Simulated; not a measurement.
All-electron atom: the niobium ion Nb4+ in [Kr] 4d1.

Calculated with a radial shooting solver on a logarithmic mesh with Libxc functionals: scalar-relativistic Kohn-Sham, r2SCAN, spin-unpolarised, spherical densities, finite nucleus; meta-GGA in the generalised Kohn-Sham scheme; Fermi nuclear charge, rms radius 4.324 fm.

Energy parts (hartree):
total: -3817.13395
kinetic: 3930.51975
electron-nucleus: -9132.50816
Hartree: 1502.62559
exchange-correlation: -117.77112

Orbitals (lengths in bohr, moments of r in powers of bohr; <r^-3> diverges for s and p1/2; r(max) is where P^2 peaks):
| orbital | occ. | eigenvalue (hartree) | <r^2> | <r^-3> | r(max) | <r^4> |
|---|---|---|---|---|---|---|
| 1s | 2 | -694.4746 | 0.001758 | - | 0.02349 | 8.006e-06 |
| 2s | 2 | -99.07469 | 0.02941 | - | 0.1331 | 0.001492 |
| 2p | 6 | -88.55984 | 0.02319 | 2347 | 0.1065 | 0.001073 |
| 3s | 2 | -18.15982 | 0.2239 | - | 0.3948 | 0.07783 |
| 3p | 6 | -14.68742 | 0.2305 | 385.2 | 0.3889 | 0.08703 |
| 3d | 10 | -9.03180 | 0.2256 | 50.48 | 0.3354 | 0.09966 |
| 4s | 2 | -3.86170 | 1.465 | - | 1.026 | 3.188 |
| 4p | 6 | -2.92703 | 1.781 | 55.81 | 1.108 | 4.844 |
| 4d | 1 | -1.57498 | 2.946 | 4.891 | 1.346 | 14.40 |

The highest occupied level is 4d at -42.857 eV. For comparison, the ionisation energy in NIST's Atomic Spectra Database is 50.573 eV (measured). In exact Kohn-Sham theory the highest level is minus the ionisation energy, but local and semilocal functionals leave it too shallow, through self-interaction and a potential that decays too fast; potentials with the right tail come closer.

Beside tabulated values, note that spin-unpolarised runs miss the spin-polarisation part of the exchange energy of open shells.

Timing: the run behind this needed 0.1 s on one thread (processor not recorded).
